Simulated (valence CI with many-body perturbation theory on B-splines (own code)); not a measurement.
**Basis-set convergence for Bh IV**

Calculated by valence CI with perturbative core correlation (CI+MBPT): four valence electrons over a frozen Dirac-Fock core [Rn] 5f14, radial functions for each j: 7 s, 7 p, 8 d, 6 f, 4 g, 1 h, with the one-electron correlation potential Σ1 (screened to all orders), the two-electron term Σ2, the three-electron term Σ3, Breit, model QED; selected single and double excitations, second order for the rest, scaled by the run's own slope (own B-spline code, finite nucleus).

No measured spectrum was set against this ion. As an estimate, terms of the open shell hold to 2 to 4 % of their energy, and close levels can change places; different configurations can be misplaced against each other by 1,000 to 8,000 cm⁻¹. Only levels of the ground parity were solved; by the run's estimate the other parity begins above the list, which can be wrong where configurations are misplaced.

The reference run has the lowest level (6d3/2^4) J=0 and an ionisation energy of 37.5266 eV. Its largest variational space holds 20000 state functions.

Levels are named by their leading jj configuration (3d3/2^4 stands for four electrons in 3d with j = 3/2), which in mixed levels can hold well under half, so a name can repeat and another be missing. Letters in brackets count levels of one name in rising energy.

Changed runs:
A. basis 6 s, 6 p, 5 d, 5 f, 1 g
B. basis 5 s, 5 p, 4 d, 4 f

Excitation energies of the reference run in cm⁻¹, and shifts in cm⁻¹:

```csv
Level,Reference,A,B
(6d3/2^3 7s) J=1,8365,-223,-275
(6d3/2^3 6d5/2) J=1,10604,-165,-212
(6d3/2^3 7s) J=2,11616,-233,-198
(6d3/2^3 6d5/2) J=2,16199,-134,+3.7
(6d3/2^3 6d5/2) J=3,19086,-108,
(6d3/2^3 6d5/2) J=4,19103,+33,+592
(6d3/2^2 6d5/2 7s) J=3 [a],20528,-287,-283
(6d3/2^2 6d5/2 7s) J=2 [a],22030,-250,-192
(6d3/2^2 6d5/2^2) J=0 [a],22982,-226,-335
(6d3/2^2 6d5/2 7s) J=1 [a],23670,-250,-243
(6d3/2^2 6d5/2^2) J=2 [a],24516,-180,+1.8
(6d3/2^2 6d5/2 7s) J=4 [a],25568,-280,-183
Ionisation energy (eV),37.5266,-0.0615,-0.0972
```

A blank means that the level has no clear partner in that run.

Time and hardware: 3 timed runs behind this took 90 s to 2.4 min of wall time each, on one thread of Arm Neoverse V1. The hosts were shared with other jobs, which can slow a run.
